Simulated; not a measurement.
Species: Hf0.5+. Configuration: [Xe] 4f14 6s2 5d(up 1, down 0.5) (fractional occupations, a model configuration).

Calculated with a radial shooting solver on a logarithmic mesh with Libxc functionals: scalar-relativistic Kohn-Sham, PBE, spin-polarised, spherical densities, finite nucleus; Fermi nuclear charge, rms radius 5.347 fm.

Energy parts (eV):
part                       energy
total                  -410241.03
kinetic                 449345.33
electron-nucleus      -1011629.06
Hartree                 160408.13
exchange-correlation     -8365.44

Orbitals (lengths in bohr, moments of r in powers of bohr):
orbital  occ.  eigenvalue (eV)      <r>
1s up       1        -65269.66  0.01899
1s down     1        -65269.67  0.01899
2s up       1        -11166.57  0.08038
2s down     1        -11166.55  0.08038
2p up       3        -9807.562  0.07172
2p down     3        -9807.551  0.07172
3s up       1        -2547.673   0.2087
3s down     1        -2547.672   0.2087
3p up       3        -2141.491   0.2085
3p down     3        -2141.490   0.2085
3d up       5        -1660.185   0.1890
3d down     5        -1660.178   0.1890
4s up       1        -516.6789   0.4683
4s down     1        -516.6704   0.4683
4p up       3        -383.3911   0.4976
4p down     3        -383.3836   0.4976
4d up       5        -210.9873   0.5352
4d down     5        -210.9773   0.5352
4f up       7         -21.1639   0.6771
4f down     7         -21.1226   0.6760
5s up       1         -71.3819    1.135
5s down     1         -71.2132    1.133
5p up       3         -39.9380    1.339
5p down     3         -39.6998    1.338
5d up       1          -6.5495    2.304
5d down   0.5          -6.2521    2.322
6s up       1          -8.3953    3.258
6s down     1          -8.1715    3.283

The highest occupied level is 5d down at -6.252 eV. Summed over all electrons, <r^2> = 63.76 bohr^2, which gives a Langevin (diamagnetic) susceptibility term of -50.5 x 10^-6 cm^3/mol. Spin moment in Bohr magnetons: 0.5. The density falls to 0.001 e/bohr^3 at r = 4.77 bohr. The electron density at the nucleus is 1.282e+06 e/bohr^3 (large components only).

The calculation behind this needed 0.52 s on one thread (processor not recorded).
